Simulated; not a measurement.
Values are calculated unless marked as measured or tabulated.
Ra5+, 83 electrons, occupied as [Xe] 4f14 5d9 6s2 6p4 (not the ground configuration).

Level of theory: scalar-relativistic Kohn-Sham, PBE, spin-polarised, spherical densities, finite nucleus; open shells are filled with parallel spins first (spin-orbit coupling, left out, can overturn this in heavy ions); Fermi nuclear charge, rms radius 5.7211 fm (a radial shooting solver on a logarithmic mesh with Libxc functionals).

Energy parts (eV):
total: -679068.28
kinetic: 784242.32
electron-nucleus: -1702354.15
Hartree: 250854.53
exchange-correlation: -11810.98

Orbitals (lengths in bohr, moments of r in powers of bohr; <r^-3> diverges for s and p1/2; r(max) is where P^2 peaks):
orbital  occ.  eigenvalue (eV)       <r^4>    r(max)  <r^-3>
1s up       1        -104180.8   2.475e-07  0.008785       -
1s down     1        -104180.7   2.475e-07  0.008785       -
2s up       1        -19198.08  0.00003462   0.05166       -
2s down     1        -19197.87  0.00003462   0.05166       -
2p up       3        -16194.71  0.00003024   0.04364   39410
2p down     3        -16194.50  0.00003024   0.04364   39410
3s up       1        -4807.657    0.001227    0.1459       -
3s down     1        -4807.534    0.001227    0.1459       -
3p up       3        -3963.401    0.001420    0.1476    9394
3p down     3        -3963.264    0.001420    0.1476    9394
3d up       5        -3178.262    0.001092    0.1204    1085
3d down     5        -3178.078    0.001092    0.1204    1085
4s up       1        -1224.528     0.02550    0.3259       -
4s down     1        -1224.284     0.02550    0.3259       -
4p up       3        -948.0742     0.03481    0.3463    2408
4p down     3        -947.8377     0.03479    0.3463    2408
4d up       5        -652.1397     0.04472    0.3502   250.7
4d down     5        -651.8678     0.04466    0.3502   250.7
4f up       7        -332.2915     0.05720    0.3079   54.40
4f down     7        -331.9868     0.05701    0.3079   54.44
5s up       1        -300.8490      0.4968    0.6880       -
5s down     1        -299.8015      0.4954    0.6876       -
5p up       3        -217.7074      0.8161    0.7631   534.5
5p down     3        -216.5493      0.8124    0.7629   535.7
5d up       5        -125.9990       1.774    0.8741   44.13
5d down     4        -124.6802       1.751    0.8736   44.35
6s up       1         -85.9233       10.54     1.473       -
6s down     1         -83.9024       10.56     1.467       -
6p up       3         -64.2760       20.07     1.716   103.3
6p down     1         -62.2049       20.66     1.715   102.8

The highest occupied level is 6p down at -62.205 eV. The spin density at the nucleus is -21.58 e/bohr^3 (1s -2.60, 2s -2.01, 3s 1.00, 4s 3.33, 5s -10.10, 6s -11.19). The density falls to 0.001 e/bohr^3 at r = 3.41 bohr. Spin moment in Bohr magnetons: 3. Summed over all electrons, <r^2> = 42.00 bohr^2, which gives a Langevin (diamagnetic) susceptibility term of -33.3 x 10^-6 cm^3/mol.

Time and hardware: the calculation behind this took 0.46 s on one thread (processor not recorded).
